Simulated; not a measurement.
The numbers below are computed, except where a source is named.
Problem. These are the eigenvalues of the occupied orbitals of an atom or ion with whole-number occupations (hartree). Code: a radial shooting solver on a logarithmic mesh with Libxc functionals. Model: Dirac Kohn-Sham, PBEsol, spin-unpolarised, spherical densities, point nucleus.

orbital  eigenvalue
1s1/2     -7649.317
2s1/2     -1577.203
2p1/2     -1527.231
2p3/2     -1058.584
3s1/2     -425.3116
3p1/2     -403.6064
3p3/2     -289.6002
3d3/2     -260.3006
3d5/2     -241.7326
4s1/2     -123.6050
4p1/2     -113.4442
4p3/2     -80.66058
4d3/2     -66.32415
4d5/2     -61.25395
4f5/2     -42.47414
4f7/2     -40.96906
5s1/2     -33.46432
5p1/2     -28.97379
5p3/2     -19.38756
5d3/2     -13.28046
5d5/2     -11.96644
6s1/2      -7.00763
6p1/2      -5.34961
5f5/2      -4.69628
5f7/2      -4.40441
6p3/2      -3.18697
6d3/2      -1.31579
6d5/2      -1.11969
7s1/2      -1.01225
7p1/2      -0.59771
7p3/2      -0.31428
7d3/2      -0.04314

Which element is it, and in what charge state? The configuration may be excited. Open shells, if any, fill j = l - 1/2 first.

Solution. Z = 115, moscovium, charge 0: Mc in [Rn] 5f14 6d8 7s2 7p3 7d2. The list shows which subshells hold electrons but not how many an open one holds; the 1s level, -7649.3 hartree, gives Z - s = 123.7 by -(Z - s)^2/2, which with screening and relativity narrows Z to a few neighbours, and the depths of the outer levels then fix element, charge and occupations together.

Cost: the run behind this needed 0.24 s (wall time) on one thread (processor not recorded).
